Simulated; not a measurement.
Reactions of CH4BrFGe (`[CH3][GeH]([F])[Br]`).

Program: an electronic-structure code. Geometries: PBE0-D4/def2-TZVP. ΔE: electronic, gas phase. CBS: MP2 limit from def2 TZ/QZ plus the TZ coupled-cluster correction, frozen cores. This one scheme is used for every species. Triplets are unrestricted, without spin–orbit coupling. For Br, Ge outer-core shells are correlated without core-valence functions, which leaves a few kJ/mol of doubt a bond. Scalar relativity is left out up to krypton. Each species was taken in one conformer, which may not be the lowest.

Task: Order these by ΔE at CCSD(T)/CBS, lowest first. (An estimate is asked.)
A. `[CH3][GeH]([F])[Br]` → `[CH3][Ge][Br]` + H–F
B. `[CH3][GeH]([F])[Br]` + H₂ → `[CH3][GeH2][Br]` + H–F
C. `[CH3][GeH]([F])[Br]` + `CC(Cl)CCCl` → `[F][GeH]([Cl])[Br]` + `CC(C)CCCl`
D. `[CH3][GeH]([F])[Br]` → `[CH2]` (triplet) + `[F][GeH2][Br]`
E. `[CH3][GeH]([F])[Br]` → `CF` + `[GeH][Br]`
F. `[CH3][GeH]([F])[Br]` + NH₃ → `[CH3][GeH]([NH2])[F]` + HBr
G. `[CH3][GeH]([F])[Br]` → HBr + `[CH3][Ge][F]`
H. `[CH3][GeH]([F])[Br]` + `[CH2]1[NH][GeH2]1` → `C[N]1[CH2][GeH2]1` + `[F][GeH2][Br]`

Result: C (-73.4 kJ/mol), B (+44.7 kJ/mol), F (+66.1 kJ/mol), H (+78.0 kJ/mol), A (+166.8 kJ/mol), G (+195.9 kJ/mol), E (+272.2 kJ/mol), D (+486.9 kJ/mol).

Largest T1 diagnostic: 0.013, for `[CH3][Ge][F]`.

Wall-clock times of runs on species here: PBE0-D4/def2-TZVP vibrational analysis (16 runs), 0.15 s to 2.2 min each. They ran on 2 to 4 threads of various AMD EPYC and Arm Neoverse processors (where recorded), plus one NVIDIA H100 GPU for one of the runs. Some shared hosts and GPUs; development build.
